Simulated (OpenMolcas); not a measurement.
**Yb V: CASPT2 settings compared**

```
Program             : OpenMolcas
Basis               : ANO-RCC-VDZ [7s6p4d2f]
Scalar Hamiltonian  : DKH2, point nucleus
Active space        : 12 electrons in 7 orbitals (4f)
State averaging     : 2S+1 = 3 even, 21 roots; 2S+1 = 1 even, 27 roots kept (CI in the orbitals of an earlier block)
Spin-orbit coupling : state interaction with AMFI integrals over the reference wave functions, term energies averaged over their components
```

Methods on the same reference wave functions:
A. CASSCF
B. SS-CASPT2, IPEA 0.5 Eh, sigma2 regulariser 0.4 Eh (closed shells correlated: none)
C. SS-CASPT2, IPEA 0.5 Eh, sigma2 regulariser 0.3 Eh (closed shells correlated: 4d 5s 5p)
D. XMS-CASPT2, IPEA 0.3 Eh, imaginary shift 0.4 Eh (closed shells correlated: 5s 5p)

Energies in cm-1 above 4f12 3H6, the measured ground level; measured values from the list in Tchang-Brillet, Wyart, Meftah and Ait Mammar, Atoms 6, 52 (2018).

| Level | A | B | C | D | Measured |
| --- | --- | --- | --- | --- | --- |
| 4f12 3H6 | 0.0 | 0.0 | 0.0 | 0.0 | 0.0 |
| 4f12 3F4 [55 %] | 7203 | 7060 | 6140 | 6890 | 6112 |
| 4f12 3H5 | 10085 | 10090 | 10100 | 10100 | 9580 |
| 4f12 3H4 [55 %] | 15627 | 15530 | 15080 | 15450 | 14405 |
| 4f12 3F3 | 18628 | 18260 | 17070 | 17990 | 16372 |
| 4f12 3F2 | 19790 | 19390 | 17850 | 18940 | 16877 |
| 4f12 1G4 [53 %] | 25722 | 25780 | 25300 | 25730 |  |
| 4f12 1I6 | 45344 | 44870 | 43780 | 43630 | 39038 |
| 4f12 3P1 | 49952 | 48710 | 45030 | 46770 | 41081 |
| 4f12 3P2 [62 %] | 51267 | 50280 | 46960 | 48660 | 43120 |
| 4f12 3P0 | 51575 | 50330 | 46650 | 48390 | 39792 |

Deviations, from unrounded energies. A percentage is the sum of absolute deviations over the sum of measured energies, with the sign that they share, or ± where signs differ.

```tsv
Against measurement	Levels	A	B	C	D
mean absolute deviation (cm-1)	9	4800	4200	2500	3400
fine structure of the ground term (%)	2	+7.2	+6.8	+5.0	+6.5
other terms of the ground configuration (%)	7	+20.4	+18.0	+10.4	+14.3
```

C lies closest to measurement on these levels and A furthest from it. The largest miss of C in the table is 4f12 3P0, by +6900 cm-1. The ranking rests on the paired levels alone, and a cruder setting can come out closer through cancelling errors.

Among B to D the level of the table that moves most is 4f12 3P0, by 3700 cm-1 (lowest in C, highest in B).

From A to B the spin-free energies of the other terms of 4f12 shown, above 3H, scale by factors of 0.96 to 1.02.

The lowest spin-free term lies below A's lowest term by 0.253 hartree in B, 0.559 hartree in C, 0.419 hartree in D.

Notes on single computed levels and their measured partners. Energies are in cm-1, with the miss, computed minus measured, in parentheses; the term weight is the lowest over the columns.

| Level | Measured | A | B | C | D | Term weight % | Paired by | Pair |
| --- | --- | --- | --- | --- | --- | --- | --- | --- |
| 4f12 3P1 | 41081 | 49952 (+8871) | 48710 (+7629) | 45030 (+3949) | 46770 (+5689) | 100 | name (listed term from a fit) | firm |
| 4f12 3P0 | 39792 | 51575 (+11783) | 50330 (+10538) | 46650 (+6858) | 48390 (+8598) | 100 | name (listed term from a fit) | firm |

"Name" means that the configuration has one term of that name, and list and calculation one level of it with that J. These measured values were read from a digital text, not a scan. As paired, the computed order differs from the listed one for the levels of 4f12 3P. The spin-orbit step lacks a higher 1S term of 4f12, which would mix with 4f12 3P0 and lower it. The pairing is firm, so the calculation misses by these amounts.

CASPT2 does not keep the components of a term degenerate, so their means are used; among the terms shown or strongly mixed into the levels shown the widest spread is 530 cm-1 (4f12 1I, C). Terms from blocks run as CI alone lack orbitals of their own. The basis is small and was not contracted for so high a charge. Without dynamic correlation the higher terms of the ground configuration tend to stand too high (concerns A). Some firmly paired levels miss their measured energy by over 15 % even with CASPT2 (concerns B, C, D). The CASPT2 spread within a term exceeds the gap to the next term for 4f12 3P and 4f12 1I, so the order of their levels is uncertain (concerns C). Computed and measured levels are paired by configuration, term and J, however far they differ. A level stays unpaired where the measured list used here lacks it, where its name finds no single partner or where under 55 % of it is one term. A level without a partner can miss by more than the paired ones, and the real levels can be mixed otherwise than the computed ones. Levels of configurations outside the active space are missing. The table leaves out levels that lie high or whose names do not pair safely across all columns.

The term weight is that of the spin-free term in the level, not the purity of its configuration. A share in square brackets marks a mixed level and gives the weight of the term that names it, the lowest over the columns.

Cost: 4 timed runs behind this took 8 to 12 s of wall time each, on one thread of Arm Neoverse V2. Launch command: `OMP_NUM_THREADS=1 MOLCAS_MEM=2252 MOLCAS_PROJECT=a pymolcas a.inp > a.log`. The hosts were shared, so the times are rough.
